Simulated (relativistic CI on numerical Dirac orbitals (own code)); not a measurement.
# Slater and spin-orbit integrals, Ac20+

Computed by Dirac-Coulomb-Breit CI, KLI orbitals optimised for each configuration, model QED, unscaled Slater integrals (own radial code, finite nucleus).

Slater integrals F^k, G^k are unscaled and averaged over j, outside the closed core [Kr] 4d10 4f14; ζ comes from projecting the Hamiltonian with its Breit term on Σ l·s of the shell.

- 5s²5p⁶5d: ζ(5d) = 27191 cm⁻¹; <r>(5d) = 0.8303, <r^2>(5d) = 0.7733 (bohr units).
- 5s²5p⁶5f: ζ(5f) = 3672 cm⁻¹; <r>(5f) = 0.9492, <r^2>(5f) = 1.02 (bohr units).
- 5s²5p⁵5d²: ζ(5p) = 268420, F^2(5d,5d) = 126860, F^4(5d,5d) = 87655, F^2(5p,5d) = 131720, G^1(5p,5d) = 163430, G^3(5p,5d) = 104340, ζ(5d) = 27360 cm⁻¹; <r>(5p) = 0.7449, <r^2>(5p) = 0.6203, <r>(5d) = 0.8293, <r^2>(5d) = 0.7715 (bohr units).

(1) Give the Racah parameters of the d shell in 5s²5p⁵5d².

In this model ζ of a weakly bound d, f or g electron outside closed shells comes out too small, for d by up to a factor of two or three and at times with the wrong sign; that of an outer p electron is too small as well.

Averages of the first 10 configurations, taken without configuration mixing, which lowers the lowest level and can move excited configurations by several eV; other configurations of the list can lie among them:

```csv
Configuration,Parity,States,Average energy above the lowest level (eV)
5s²5p⁶5d,even,10,6.2
5s²5p⁶5f,odd,14,123.1
5s²5p⁵5d²,odd,270,120.2
5s²5p⁶6s,even,2,110.1
5s5p⁶5d²,even,90,219.5
5s²5p⁶5g,even,18,216.4
5s²5p⁵5d5f,even,840,236.0
5s²5p⁶6p,odd,6,148.8
5s²5p⁶6d,even,10,198.6
5s5p⁶5d5f,odd,280,335.8
```

Answers

(1) B = F²/49 − 5F⁴/441 = 1595 cm⁻¹ and C = 35F⁴/441 = 6957 cm⁻¹.

Time and hardware: the run behind this needed 3.2 s of wall time on one thread of Arm Neoverse N1. The host was shared with other jobs.
